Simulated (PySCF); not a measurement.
## Magnetic susceptibility: `F[PH+](F)Br`, [BrF₂HP]+, charge +1

Molfile (atoms numbered from 1):
```
BrF2HP
     RDKit          3D

  5  4  0  0  0  0  0  0  0  0999 V2000
   -0.6272    1.2405   -0.6823 F   0  0  0  0  0  0  0  0  0  0  0  0
   -0.0774    0.0010    0.0439 P   0  0  0  0  0  0  0  0  0  0  0  0
   -0.6546   -1.2101   -0.7085 F   0  0  0  0  0  0  0  0  0  0  0  0
    1.9986   -0.0222   -0.0052 Br  0  0  0  0  0  0  0  0  0  0  0  0
   -0.6308   -0.0069    1.3345 H   0  0  0  0  0  0  0  0  0  0  0  0
  1  2  1  0
  2  3  1  0
  2  4  1  0
  2  5  1  0
M  CHG  1   2   1
M  END
```

Level of theory: GIAO B3LYP/def2-TZVP magnetisability, rotational g tensor and spin-rotation constants, non-relativistic, gas phase (PySCF). Geometry: PBE0-D3(BJ)/def2-SVP.

The calculation is non-relativistic, which matters for the atoms heavier than Zn. For an ion the centre-of-mass motion in the field is neglected.

(1) How diamagnetic is it, and how anisotropic?

(2) Split it along the inertial axes a, b, c into diamagnetic and paramagnetic parts about the centre of mass, with the quadrupole moment.

(3) And the rotational g tensor?

## Answers

(1) Isotropic -839 × 10⁻³⁰ J/T², or -50.5 × 10⁻⁶ cm³/mol; principal values -866, -836, -814 × 10⁻³⁰ J/T², anisotropy 45 × 10⁻³⁰ J/T² (root of half the summed squared differences of the principal values). The susceptibility is in cgs units.

(2) 
| axis | χ (10⁻⁶ cm³/mol) | diamagnetic (10⁻⁶ cm³/mol) | paramagnetic (10⁻⁶ cm³/mol) | summed x² of all electrons (Å²) | quadrupole Θ (D Å) |
| --- | --- | --- | --- | --- | --- |
| a | -52.0 | -204.5 | 152.5 | 109.9 | +6.94 |
| b | -50.3 | -523.1 | 472.7 | 34.8 | -6.34 |
| c | -49.2 | -614.2 | 565.0 | 13.4 | -0.60 |

Anisotropies 2χaa − χbb − χcc = -4.4 and 2χbb − χaa − χcc = +0.6 × 10⁻⁶ cm³/mol. Θ is traceless in Buckingham's convention.

(3) 
| axis | rotational constant (GHz) | g | nuclear part | electronic part |
| --- | --- | --- | --- | --- |
| a | 7.5394 | -0.0388 | 0.5014 | -0.5402 |
| b | 2.1626 | -0.0049 | 0.4754 | -0.4803 |
| c | 1.7999 | -0.0078 | 0.4699 | -0.4778 |

Asymmetric top; isotopes 79Br, 19F, 1H, 31P; no vibrational averaging.

Time and hardware: the PySCF run behind this (5 atoms in its input) took 12 s (wall time) on one thread of Arm Neoverse V1, with a peak memory of 0.77 GiB. The host was shared with other jobs, which can slow a run.
